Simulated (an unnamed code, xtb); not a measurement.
A geometry optimisation of C3H7AlOS with r2SCAN-D4/def2-SVP

The starting geometry of this gas-phase singlet was built from a drawn formula by distance geometry and a force field; its bonds are those of `[CH3][Al]([CH]=O)[CH2]S`.

```xyz
13

C    -3.7923   -0.7197   -0.5653
C    -1.4412   -1.9867    1.5923
C    -1.2759    1.2959    0.7106
Al   -2.1859   -0.4799    0.5614
O    -0.4793   -1.8316    2.2884
S    -1.3285    1.8861    2.4264
H    -4.0327    0.2560   -1.0685
H    -4.6575   -1.0237    0.0685
H    -3.5538   -1.4696   -1.3799
H    -1.9314   -2.9543    1.5178
H    -1.8475    2.0260    0.0298
H    -0.2445    1.2234    0.3319
H    -0.6716    3.0851    2.1210
```

Task: Predict what becomes of its bonds when it is optimised with r2SCAN-D4/def2-SVP.

Result: A new bond forms, giving a structure given below by its coordinates. Contacts that close: Al4–S6 (3.13 → 2.50 Å).

The energy falls by 0.69 eV over 30 steps:

| step | E − E(last) (eV) |
| --- | --- |
| 1 | 0.692 |
| 4 | 0.412 |
| 7 | 0.356 |
| 11 | 0.238 |
| 14 | 0.140 |
| 17 | 0.054 |
| 20 | 0.018 |
| 24 | 0.002 |
| 27 | 0.000 |
| 30 | 0.000 |

Final geometry (Å):

```xyz
13

C    -3.8814   -0.3524   -0.2785
C    -1.2305   -1.9032    1.5702
C    -0.7980    1.0670    0.4214
Al   -2.1038   -0.3866    0.5403
O    -0.1328   -1.6651    2.0497
S    -1.6515    1.5771    2.0238
H    -4.1885    0.6597   -0.5929
H    -4.6623   -0.7399    0.3977
H    -3.9114   -0.9858   -1.1832
H    -1.6685   -2.9368    1.7494
H    -0.7577    1.9233   -0.2640
H     0.2156    0.7852    0.7445
H    -2.6713    2.2643    1.4559
```

From the same start GFN2-xTB reaches the same bonding as this run.

The end wasn't checked by frequencies. Run with the unnamed code, 120 s on 2 threads of Arm Neoverse V1 (shared host).
